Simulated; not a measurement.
```yaml
crystal:
  periodic: [false, false, false]
  atoms:
    - {symbol: Pb, position_ang: [-0.768245, -1.469533, 0.251046]}
    - {symbol: Pb, position_ang: [-0.574711, 2.376320, 0.409274]}
    - {symbol: Pb, position_ang: [0.759696, 0.944005, -2.760669]}
    - {symbol: S, position_ang: [1.865297, 2.017597, -0.657918]}
    - {symbol: S, position_ang: [-2.586517, 0.521269, 2.515733]}
    - {symbol: S, position_ang: [2.113619, -0.754962, 0.798975]}
    - {symbol: S, position_ang: [2.918422, -1.591682, -0.879789]}
    - {symbol: S, position_ang: [-0.407942, 0.413820, 2.358991]}
    - {symbol: S, position_ang: [-1.557134, 0.590101, -1.403058]}
    - {symbol: S, position_ang: [1.457922, -1.752281, -2.354098]}
    - {symbol: S, position_ang: [-3.220409, -1.294651, 1.721513]}
basis:
  gaussian: {orbitals: def2-TZVP, initial_orbitals: start.molden}
total_charge: -1
magnetization: {spin_polarized: true, initial_magnetization: 1}
hamiltonian: {xc: pbe0, dispersion: d4}
scf: {omitted_lower_state_checks: [starts]}
output: {orbitals: {seedname: orbitals}}
```

The file start.molden holds the orbitals of an earlier run on this structure, at another level or in another basis.

```sh
$ dft run in.yaml --threads 4 --pin off --events-out ev --progress --plain --max-ram 6963MiB
```

Problem. Does this run fit into the memory that it is given?

Solution. No. It has 446 basis functions, and the program plans for 9 GiB where 7 GiB are given.

Cost: the PBE0-D4/def2-TZVP single point behind this (11 atoms in its input) lasted 23 s of wall time on 4 threads of Intel Xeon at 2.5 GHz. The host was shared with other jobs. The program was a development build.
